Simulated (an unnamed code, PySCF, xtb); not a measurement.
Gas-phase reaction R1 → P1, each structure at its B3LYP-D3(BJ)/def2-TZVP stationary point, reached from a drawn start; harmonic modes at that level show minima.
P1, C6H6 (SMILES C#CCC=C=C) (charge 0, multiplicity 1):
```xyz
12

C      2.660     0.536     0.318
C      1.518     0.147    -0.168
C      0.371    -0.242    -0.641
C     -0.755    -0.784     0.218
C     -1.993    -0.032     0.051
C     -3.004     0.596    -0.105
H      2.822     1.563     0.624
H      3.491    -0.152     0.429
H      0.181    -0.180    -1.709
H     -0.452    -0.772     1.267
H     -0.939    -1.831    -0.047
H     -3.900     1.151    -0.236
```
R1, C6H6 (SMILES c1ccccc1) (charge 0, multiplicity 1):
```xyz
12

C     -0.795     1.140     0.033
C     -1.384    -0.116    -0.058
C     -0.590    -1.256    -0.091
C      0.795    -1.140    -0.033
C      1.384     0.116     0.058
C      0.590     1.256     0.091
H     -1.414     2.028     0.059
H     -2.462    -0.206    -0.103
H     -1.049    -2.234    -0.162
H      1.414    -2.028    -0.059
H      2.462     0.206     0.103
H      1.049     2.234     0.162
```

P less R. No zero-point or thermal terms. One arrangement of each flexible species, with no search for the lowest.

Cores are frozen in the correlated methods. CBS(a, b) extrapolates the correlation energy as X⁻³ and adds the Hartree–Fock energy of set b.

Programs: unnamed code (Gaussian basis) for Hartree–Fock, density functionals and correlated methods; PySCF for the D3/D4 terms; xtb for the GFN methods. Each number belongs to the level named beside it.

The comparison value is 3.616 eV (MP2/CBS(cc-pVTZ, cc-pVQZ) + ΔCCSD(T)/cc-pVTZ). It is a level with limits of its own, not the exact answer.

Q: Order these levels by how close they come to the comparison value for the reaction energy, closest first: GFN1-xTB, HF/cc-pVQZ, SVWN5/def2-TZVPP, PBE-D3(BJ)/def2-TZVPP, BLYP/def2-TZVPP. Give each level's value less the comparison value.

A: HF/cc-pVQZ (-0.101 eV), PBE-D3(BJ)/def2-TZVPP (0.137 eV), GFN1-xTB (-0.233 eV), BLYP/def2-TZVPP (-0.247 eV), SVWN5/def2-TZVPP (0.458 eV)

The unnamed code is an electronic-structure program.
